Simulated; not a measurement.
Born–Oppenheimer molecular dynamics of CH$_{7}$AlF$_{2}$Si (12 atoms, charge 0, multiplicity 1). It starts from a rough guess of a transition structure, not a stationary point.

Level of theory: UKS PBE-D4/6-31G.

```
ensemble                      : NVE (velocity Verlet)
time step                     : 0.5 fs
steps asked                   : 150
starting velocities drawn for : 300 K
seed                          : 381828
```

First frame:

```xyz
12
Properties=species:S:1:pos:R:3
Al -0.954 -0.735 -0.719
Si 1.113 -1.105 0.987
F -0.817 -1.287 -2.273
F -2.470 -0.555 -0.086
H 0.216 0.319 0.145
C -0.350 1.458 -0.414
H 2.361 -0.589 0.383
H 0.945 -0.299 2.216
H 1.466 -2.444 1.473
H -1.045 1.895 0.296
H -0.891 1.168 -1.337
H 0.425 2.172 -0.670
```

Task: How far do the bonds stretch over the last three quarters of this one trajectory? (Pairs bonded in most of those frames.)

Result: 
| bond | mean (Å) | spread (Å) | shortest | longest |
| --- | --- | --- | --- | --- |
| Al1–Si2 | 2.380 | 0.025 | 2.34 | 2.45 |
| Al1–F3 | 1.751 | 0.078 | 1.62 | 1.85 |
| Al1–F4 | 1.763 | 0.095 | 1.60 | 1.87 |
| Si2–H7 | 1.520 | 0.044 | 1.45 | 1.58 |
| Si2–H8 | 1.520 | 0.037 | 1.46 | 1.57 |
| Si2–H9 | 1.517 | 0.034 | 1.46 | 1.56 |
| H5–C6 | 1.157 | 0.129 | 0.94 | 1.36 |
| C6–H10 | 1.120 | 0.051 | 1.03 | 1.20 |
| C6–H11 | 1.117 | 0.062 | 1.01 | 1.22 |
| C6–H12 | 1.121 | 0.059 | 1.00 | 1.24 |

Mean temperature of the second half: 1249 K. The conserved energy stayed within 1.2 meV per atom of its start (net change -0.77 meV per atom), so the integration is sound. The system heated up, since it started high on the potential surface and ran downhill. A run of 0.075 ps of so small a system gives no equilibrium averages. The orbitals stay closed-shell, which can raise the energy where a bond breaks towards radicals; this wasn't checked here. Limits of this set-up: no polarisation functions.

Time of the run: 12 min on 1 thread of Arm Neoverse V2, on a shared host, peak memory 0.15 GiB.
